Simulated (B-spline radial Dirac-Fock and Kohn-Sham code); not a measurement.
## Subshell cross sections of As²⁺, photon energy 3320 eV

System: the As²⁺ ion in the configuration [Ar] 3d10 4s2 4p1.

Input file task.json (cfg lists n, l and occupation; rrms is the nuclear radius in fm):

```json
{"items": [{
  "Z": 33,
  "q": 2,
  "cfg": [[1, 0, 2], [2, 0, 2], [2, 1, 6], [3, 0, 2], [3, 1, 6], [3, 2, 10], [4, 0, 2], [4, 1, 1]],
  "A": 75,
  "rrms": 4.0968,
  "do": ["binding", "quiet", "photo"],
  "hv": [27.1, 138.0, 226.0, 422.0, 495.0, 730.0, 829.0, 993.0, 1950.0, 2290.0, 3090.0, 3320.0, 4400.0, 6820.0, 8610.0, 11400.0, 13000.0, 15900.0, 22900.0, 37400.0, 43800.0, 58400.0, 64200.0, 74100.0]
}]}
```

Launch: `python xray_run.py task.json out`

Method: the independent-particle Dirac-Slater model, thresholds from Dirac-Fock. Computed with a radial B-spline solver. The asymmetry parameter β is from the dipole term alone. Kinetic energies are from the vacuum level. Open shells are spread statistically over j, without multiplet splitting.

```
subshell  electrons  binding (eV)  kinetic (eV)  σ (kb)     β
      2s          2        1568.1        1751.9    23.7  2.00
   2p1/2          2        1392.0        1928.0    22.1  1.41
   2p3/2          4        1356.2        1963.8    41.5  1.43
      3s          2         240.5        3079.5    3.87  2.00
   3p1/2          2         180.3        3139.7    2.60  1.37
   3p3/2          4         175.2        3144.8    4.87  1.39
   3d3/2          4         72.55        3247.4   0.568  0.79
   3d5/2          6         71.87        3248.1   0.819  0.77
      4s          2         37.13        3282.9   0.435  2.00
   4p1/2       0.33         27.61        3292.4  0.0350  1.36
   4p3/2       0.67         27.24        3292.8  0.0654  1.38
```

Branching ratios of the spin-orbit partners (statistical value in brackets): 2p 1.88 (2.00), 3p 1.87 (2.00), 3d 1.44 (1.50), 4p 1.87 (2.00).

Run: 4.0 s of CPU time on 1 thread of Intel(R) Xeon(R) Platinum 8488C (shared host), peak memory 0.37 GiB.
